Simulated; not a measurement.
The numbers below are computed, except where a source is named.
Valence configurations of neutral moscovium (all share [Rn]). Level of theory: Dirac Kohn-Sham, PBEsol, spin-unpolarised, spherical densities, point nucleus; open shells are shared between the two j in proportion to 2j + 1 (a radial shooting solver on a logarithmic mesh with Libxc functionals). Energies are relative to 5f14 6d10 7s2 7p3; eigenvalues in eV.

| valence | E (eV) | e(5f5/2) | e(5f7/2) | e(6d3/2) | e(6d5/2) | e(7p1/2) |
|---|---|---|---|---|---|---|
| 5f14 6d10 7s2 7p3 | 0.000 | -113.97 | -106.05 | -24.139 | -19.213 | -8.598 |
| 5f14 6d10 7p5 | 28.077 | -118.19 | -110.26 | -27.848 | -22.778 | -10.781 |
| 5f13 6d10 7s1 7p5 | 124.73 | -127.82 | -119.71 | -30.769 | -25.289 | -11.365 |
| 5f12 6d10 7s2 7p5 | 229.96 | -137.64 | -129.36 | -33.794 | -27.903 | -11.965 |
| 5f14 6d9 7s2 7p4 | 17.194 | -118.39 | -110.45 | -27.433 | -22.302 | -10.133 |
| 5f13 6d10 7s2 7p4 | 109.65 | -125.73 | -117.62 | -28.936 | -23.525 | -10.292 |
| 5f14 6d9 7s1 7p5 | 31.970 | -120.46 | -112.53 | -29.237 | -24.035 | -11.188 |
| 5f13 6d9 7s1 7p6 | 146.36 | -132.23 | -124.11 | -33.974 | -28.294 | -12.799 |
| 5f13.5 6d10 7s2 7p3.5 | 53.501 | -119.83 | -111.82 | -26.530 | -21.361 | -9.448 |
| 5f14 6d8 7s2 7p5 | 36.530 | -122.79 | -114.85 | -30.649 | -25.315 | -11.601 |

A standard periodic table (an extrapolation for this element) lists [Rn] 5f14 6d10 7s2 7p3 as the ground configuration; this level of theory agrees among the configurations tried. The energies are those of spherical spin-averaged densities, not of single terms.

Time and hardware: 10 timed runs behind this needed 0.31 to 0.33 s of wall time each (median 0.32 s), on one thread (processor not recorded).
